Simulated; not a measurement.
Results of a calculation; reference values are marked as such.
Tl4+, configuration [Kr] 4d10 4f14 5s1 5p6 5d9 6d1 (not the ground configuration).

Level of theory: Dirac Kohn-Sham, PBEsol, spin-unpolarised, spherical densities, point nucleus; open shells fill j = l - 1/2 first (a radial shooting solver on a logarithmic mesh with Libxc functionals).

Energy parts (eV):
part                       energy
total                  -551672.17
kinetic                 639438.86
electron-nucleus      -1389970.01
Hartree                 209041.05
exchange-correlation    -10182.06

Orbitals (lengths in bohr, moments of r in powers of bohr; <r^-3> diverges for s and p1/2; r(90%) holds 90 % of the orbital's charge):
orbital  occ.  eigenvalue (eV)  <r^-3>      <r^2>  r(90%)
1s1/2       2        -85522.73       -  0.0003688  0.0299
2s1/2       2        -15263.92       -   0.005548   0.107
2p1/2       2        -14653.32       -   0.003912  0.0934
2p3/2       4        -12588.31   22390   0.005096   0.105
3s1/2       2        -3688.408       -    0.03599   0.261
3p1/2       2        -3413.422       -    0.03274   0.252
3p3/2       4        -2954.360    5259    0.03911   0.275
3d3/2       4        -2501.180   921.7    0.02988   0.248
3d5/2       6        -2403.135   756.5    0.03160   0.255
4s1/2       2        -869.2912       -     0.1732   0.562
4p1/2       2        -750.9167       -     0.1760   0.571
4p3/2       4        -639.1581    1285     0.2077   0.620
4d3/2       4        -446.1212   203.7     0.2168   0.646
4d5/2       6        -425.2581   163.3     0.2278   0.662
5s1/2       1        -187.8496       -     0.8458    1.24
4f5/2       6        -175.8725   35.39     0.2569   0.736
4f7/2       8        -171.2500   33.57     0.2640   0.746
5p1/2       2        -147.5346       -     0.9671    1.33
5p3/2       4        -126.3598   241.1      1.154    1.46
5d3/2       4         -69.5929   26.91      1.735    1.83
5d5/2       5         -66.8905   21.27      1.834    1.88
6d3/2       1         -24.7257   4.032      11.46    4.56
6d5/2       0         -24.3148   3.292      11.86    4.63

The highest occupied level is 6d3/2 at -24.726 eV. Summed over all electrons, <r^2> = 43.03 bohr^2, which gives a Langevin (diamagnetic) susceptibility term of -34.1 x 10^-6 cm^3/mol. The density falls to 0.001 e/bohr^3 at r = 4.16 bohr.

Cost: the run behind this took 0.26 s of wall time on one thread of Arm Neoverse N1. The host was shared with other jobs.
